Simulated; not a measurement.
Coulomb parameter of the 6d shell of neutral dubnium in the model configuration [Rn] 5f14 6d4 7s1, as a second difference U = [E(n + 0.25) + E(n - 0.25) - 2 E(n)] / (0.25)^2 with all orbitals relaxed. "Bare": the charge of the atom changes with n. "Screened": the 7s shell takes up the change at fixed total charge, which measures U(6d,6d) + U(7s,7s) - 2 U(6d,7s). Method: Dirac Kohn-Sham, PBE, spin-unpolarised, spherical densities, finite nucleus; open shells are shared between the two j in proportion to 2j + 1; Fermi nuclear charge, rms radius 5.96 fm (estimated from 0.836 A^(1/3) + 0.57 fm); computed with a radial shooting solver on a logarithmic mesh with Libxc functionals.

| case | configuration | E - E(n) (eV) |
|---|---|---|
| start | [Rn] 5f14 6d4 7s1 | 0.000 |
| bare +0.25 | [Rn] 5f14 6d4.25 7s1 | -0.463 |
| bare -0.25 | [Rn] 5f14 6d3.75 7s1 | 0.845 |
| screened +0.25 | [Rn] 5f14 6d4.25 7s0.75 | 0.895 |
| screened -0.25 | [Rn] 5f14 6d3.75 7s1.25 | -0.886 |

U(bare) = 6.112 eV, U(screened by 7s) = 0.140 eV. The step up makes a negative ion, whose loosely bound charge lowers the bare value.

Timing: 5 timed runs behind this needed 0.33 to 0.42 s of wall time each (median 0.4 s), on one thread (processor not recorded).
